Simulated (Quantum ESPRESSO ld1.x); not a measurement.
Cf XLV, 54 electrons, occupied as [Kr] 4d10 4f8 (the NIST ground configuration).

Calculated with ld1.x of Quantum ESPRESSO 7.5: scalar-relativistic Kohn-Sham, revPBE, spin-unpolarised, spherical densities, point nucleus.

Energy parts (eV):
total: -864933.1
kinetic: 1056812.5
electron-nucleus: -2121638.8
Hartree: 212309.3
exchange-correlation: -12416.1

Orbitals (lengths in bohr, moments of r in powers of bohr; <r^-3> diverges for s and p1/2):
orbital,occ.,eigenvalue (eV),<r^-3>,<r>
1s,2,-137668,-,0.01236
2s,2,-27848.0,-,0.05188
2p,6,-22882.0,62580,0.04934
3s,2,-8486.30,-,0.1337
3p,6,-7125.46,15720,0.1394
3d,10,-6077.92,1640,0.1271
4s,2,-3431.30,-,0.2800
4p,6,-2967.67,4693,0.3007
4d,10,-2559.08,469.2,0.3046
4f,8,-2165.34,113.8,0.2851

The highest occupied level is 4f at -2165.3 eV. For comparison, the ionisation energy in NIST's Atomic Spectra Database is 2130 eV (theoretical). In exact Kohn-Sham theory the highest level is minus the ionisation energy, but local and semilocal functionals leave it too shallow, through self-interaction and a potential that decays too fast; potentials with the right tail come closer. The density falls to 0.001 e/bohr^3 at r = 0.92 bohr.

Run on one thread of a shared host, so times are rough (Intel(R) Xeon(R) Processor @ 2.60GHz): 0.7 s of CPU time, 0.71 s wall, 35 iterations on 2149 mesh points.

Beside tabulated values, note that spin-unpolarised runs miss the spin-polarisation part of the exchange energy of open shells, and scalar-relativistic runs lack spin-orbit coupling.
